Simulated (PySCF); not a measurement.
Members of one series of related molecules.

All values: B3LYP/def2-SVPD (PySCF) at PBE0-D3(BJ)/def2-SVP geometries, gas phase, one conformer each. Core orbitals are frozen in the response; Δα² is half the sum of the squared differences of the principal polarisabilities. Atoms past krypton carry effective core potentials.

Task: Rank by mean static polarisability, lowest first.
A. Zr(C5H4NH2)Cl3, `N[c-]12->[Zr+]345([Cl])([Cl])([Cl])<-[cH]([cH]->3[cH]->41)[cH]->52`
B. Zr(1,3-C5H3Me2)Cl3, `C[c]12->[Zr+]345([Cl])([Cl])([Cl])<-[cH]1[cH]->3[c-]->4(C)[cH]->52`
C. Zr(C5H4I)Cl3, `[Cl][Zr+]1234([Cl])([Cl])<-[cH]5[cH]->1[cH]->2[c-]->3(I)[cH]->45`
D. Zr(C5H4CN)Cl3, `N#C[c-]12->[Zr+]345([Cl])([Cl])([Cl])<-[cH]([cH]->3[cH]->41)[cH]->52`
E. Zr(C5H4COOH)Cl3, `O=C(O)[c-]12->[Zr+]345([Cl])([Cl])([Cl])<-[cH]([cH]->3[cH]->41)[cH]->52`
F. Zr(C5H4F)Cl3, `F[c-]12->[Zr+]345([Cl])([Cl])([Cl])<-[cH]([cH]->3[cH]->41)[cH]->52`

Result: F (19.77 Å³), A (21.36 Å³), D (22.19 Å³), E (22.56 Å³), B (23.45 Å³), C (24.87 Å³).

Task: Rank by polarisability anisotropy Δα, highest first.
A. Zr(C5H4Et)Cl3 (`CC[c-]12->[Zr+]345([Cl])([Cl])([Cl])<-[cH]([cH]->3[cH]->41)[cH]->52`)
B. Zr(C5H4SMe)Cl3 (`CS[c-]12->[Zr+]345([Cl])([Cl])([Cl])<-[cH]([cH]->3[cH]->41)[cH]->52`)
C. Zr(C5H4SH)Cl3 (`S[c-]12->[Zr+]345([Cl])([Cl])([Cl])<-[cH]([cH]->3[cH]->41)[cH]->52`)
D. Zr(C5H4B(OH)2)Cl3 (`OB(O)[c-]12->[Zr+]345([Cl])([Cl])([Cl])<-[cH]([cH]->3[cH]->41)[cH]->52`)
E. Zr(C5H4I)Cl3 (`[Cl][Zr+]1234([Cl])([Cl])<-[cH]5[cH]->1[cH]->2[c-]->3(I)[cH]->45`)
F. Zr(1,3-C5H3Me2)Cl3 (`C[c]12->[Zr+]345([Cl])([Cl])([Cl])<-[cH]1[cH]->3[c-]->4(C)[cH]->52`)

Result: E (7.01 Å³), B (6.62 Å³), C (4.98 Å³), A (4.25 Å³), D (3.55 Å³), F (3.06 Å³).

Task: Rank by HOMO–LUMO gap, lowest first.
A. Zr(C5H4CN)Cl3 (`N#C[c-]12->[Zr+]345([Cl])([Cl])([Cl])<-[cH]([cH]->3[cH]->41)[cH]->52`)
B. Zr(C5H4CHO)Cl3 (`O=C[c-]12->[Zr+]345([Cl])([Cl])([Cl])<-[cH]([cH]->3[cH]->41)[cH]->52`)
C. Zr(C5H4SMe)Cl3 (`CS[c-]12->[Zr+]345([Cl])([Cl])([Cl])<-[cH]([cH]->3[cH]->41)[cH]->52`)
D. Zr(C5H4SH)Cl3 (`S[c-]12->[Zr+]345([Cl])([Cl])([Cl])<-[cH]([cH]->3[cH]->41)[cH]->52`)

Result: C (4.29 eV), D (4.55 eV), B (4.83 eV), A (5.19 eV).

All values together:

```tsv
SMILES	formula	μ (D)	HOMO (eV)	LUMO (eV)	α (Å³)	Δα (Å³)	electrons	α per electron (Å³)	ΔSCF removal energy (eV)
S[c-]12->[Zr+]345([Cl])([Cl])([Cl])<-[cH]([cH]->3[cH]->41)[cH]->52	C5H5Cl3SZr	4.12	-6.96	-2.41	23.06	4.98	142	0.162	8.76
O=C[c-]12->[Zr+]345([Cl])([Cl])([Cl])<-[cH]([cH]->3[cH]->41)[cH]->52	C6H5Cl3OZr	4.52	-7.90	-3.07	22.11	4.13	140	0.158	–
C[c]12->[Zr+]345([Cl])([Cl])([Cl])<-[cH]1[cH]->3[c-]->4(C)[cH]->52	C7H9Cl3Zr	4.83	-7.32	-2.19	23.45	3.06	142	0.165	–
N[c-]12->[Zr+]345([Cl])([Cl])([Cl])<-[cH]([cH]->3[cH]->41)[cH]->52	C5H6Cl3NZr	4.40	-6.70	-2.20	21.36	2.92	134	0.159	8.49
O=C(O)[c-]12->[Zr+]345([Cl])([Cl])([Cl])<-[cH]([cH]->3[cH]->41)[cH]->52	C6H5Cl3O2Zr	3.73	-8.03	-2.77	22.56	4.17	148	0.152	–
CC[c-]12->[Zr+]345([Cl])([Cl])([Cl])<-[cH]([cH]->3[cH]->41)[cH]->52	C7H9Cl3Zr	4.66	-7.54	-2.25	23.49	4.25	142	0.165	–
OB(O)[c-]12->[Zr+]345([Cl])([Cl])([Cl])<-[cH]([cH]->3[cH]->41)[cH]->52	C5H6BCl3O2Zr	4.76	-7.63	-2.35	22.82	3.55	148	0.154	–
CS[c-]12->[Zr+]345([Cl])([Cl])([Cl])<-[cH]([cH]->3[cH]->41)[cH]->52	C6H7Cl3SZr	4.70	-6.60	-2.32	24.97	6.62	150	0.166	–
Cl[c-]12->[Zr+]345([Cl])([Cl])([Cl])<-[cH]([cH]->3[cH]->41)[cH]->52	C5H4Cl4Zr	4.08	-7.63	-2.49	21.78	3.49	142	0.153	9.38
[Cl][Zr+]1234([Cl])([Cl])<-[cH]5[cH]->1[cH]->2[c-]->3(I)[cH]->45	C5H4Cl3IZr	4.02	-7.24	-2.45	24.87	7.01	178	0.140	9.00
F[c-]12->[Zr+]345([Cl])([Cl])([Cl])<-[cH]([cH]->3[cH]->41)[cH]->52	C5H4Cl3FZr	4.19	-7.76	-2.48	19.77	0.55	134	0.148	9.57
N#C[c-]12->[Zr+]345([Cl])([Cl])([Cl])<-[cH]([cH]->3[cH]->41)[cH]->52	C6H4Cl3NZr	5.18	-8.13	-2.94	22.19	5.36	138	0.161	9.84
```

Conformers: `S[c-]12->[Zr+]345([Cl])([Cl])([Cl])<-[cH]([cH]->3[cH]->41)[cH]->52` (singlet state); `O=C[c-]12->[Zr+]345([Cl])([Cl])([Cl])<-[cH]([cH]->3[cH]->41)[cH]->52` (singlet state); `C[c]12->[Zr+]345([Cl])([Cl])([Cl])<-[cH]1[cH]->3[c-]->4(C)[cH]->52` (singlet state); `N[c-]12->[Zr+]345([Cl])([Cl])([Cl])<-[cH]([cH]->3[cH]->41)[cH]->52` (singlet state); `O=C(O)[c-]12->[Zr+]345([Cl])([Cl])([Cl])<-[cH]([cH]->3[cH]->41)[cH]->52` (singlet state); `CC[c-]12->[Zr+]345([Cl])([Cl])([Cl])<-[cH]([cH]->3[cH]->41)[cH]->52` (singlet state); `OB(O)[c-]12->[Zr+]345([Cl])([Cl])([Cl])<-[cH]([cH]->3[cH]->41)[cH]->52` (singlet state); `CS[c-]12->[Zr+]345([Cl])([Cl])([Cl])<-[cH]([cH]->3[cH]->41)[cH]->52` (singlet state); `Cl[c-]12->[Zr+]345([Cl])([Cl])([Cl])<-[cH]([cH]->3[cH]->41)[cH]->52` (singlet state); `[Cl][Zr+]1234([Cl])([Cl])<-[cH]5[cH]->1[cH]->2[c-]->3(I)[cH]->45` (singlet state); `F[c-]12->[Zr+]345([Cl])([Cl])([Cl])<-[cH]([cH]->3[cH]->41)[cH]->52` (singlet state); `N#C[c-]12->[Zr+]345([Cl])([Cl])([Cl])<-[cH]([cH]->3[cH]->41)[cH]->52` (singlet state).

A dash marks a removal energy that wasn't run or isn't settled.

Task: By how much does the ΔSCF value exceed −ε(HOMO) over the species that have both?

Result: By 1.71 to 1.81 eV, 1.77 eV on average, over 6 species.

Cost: 12 timed runs behind this (TDDFT B3LYP/def2-SVPD; inputs of 14 to 20 atoms) needed 2.3 to 22 min of wall time each (median 7.1 min), on one thread of various Arm Neoverse and Intel Xeon processors. The hosts were shared with other jobs, which can slow a run.
